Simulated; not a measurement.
Charge is removed step by step from the 6s down level of Ra, starting from [Xe] 4f14 5d10 6s(up 1, down 1) 6p6 7s2. Calculated with a radial shooting solver on a logarithmic mesh with Libxc functionals: scalar-relativistic Kohn-Sham, LDA (Slater exchange, Perdew-Wang correlation), spin-polarised, spherical densities, finite nucleus; Fermi nuclear charge, rms radius 5.7211 fm.

| removed (e) | E - E(0) (eV) | eigenvalue (eV) | E minus straight line (eV) |
|---|---|---|---|
| 0 | 0.000 | -35.144 | 0.000 |
| 0.1 | 3.559 | -36.080 | -0.440 |
| 0.2 | 7.213 | -37.032 | -0.786 |
| 0.3 | 10.963 | -37.997 | -1.036 |
| 0.4 | 14.810 | -38.975 | -1.188 |
| 0.5 | 18.755 | -39.965 | -1.243 |
| 0.6 | 22.800 | -40.967 | -1.197 |
| 0.7 | 26.945 | -41.979 | -1.052 |
| 0.8 | 31.192 | -43.001 | -0.804 |
| 0.9 | 35.542 | -44.033 | -0.454 |
| 1 | 39.995 | -45.074 | 0.000 |

Removing the whole electron costs 39.995 eV by Delta-SCF, against 35.144 eV from minus the eigenvalue at the starting occupation. Slater's transition state (half an electron removed) gives 39.965 eV. Integrating minus the eigenvalue over the occupation (Janak's theorem) gives 40.013 eV. In this scalar-relativistic scheme the density is built from large components alone, so the theorem holds only approximately. The mean slope of the eigenvalue, de/dn, is 9.93 eV per electron.

Time and hardware: 11 timed runs behind this took 0.39 to 0.41 s of wall time each (median 0.4 s), on one thread (processor not recorded).
